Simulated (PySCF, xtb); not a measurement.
B(F)(Me)(NHMe) (C2H7BFN), SMILES N(B(F)C)C.

GFN2-xTB run with xtb at its own geometry gives an orbital gap of 6.33 eV and a dipole moment of 2.74 D.

Geometry optimised at B3LYP-D3(BJ)/def2-SVP. This is a generated structure with no PubChem entry under its InChIKey; it may be hypothetical. Other conformers were not sampled.

What does B3LYP/def2-TZVP in PySCF give? (An estimate is asked for; the answer gives what the named calculation found.)

gap 7.75 eV (levels -7.30 and 0.45 eV), dipole 2.20 D.
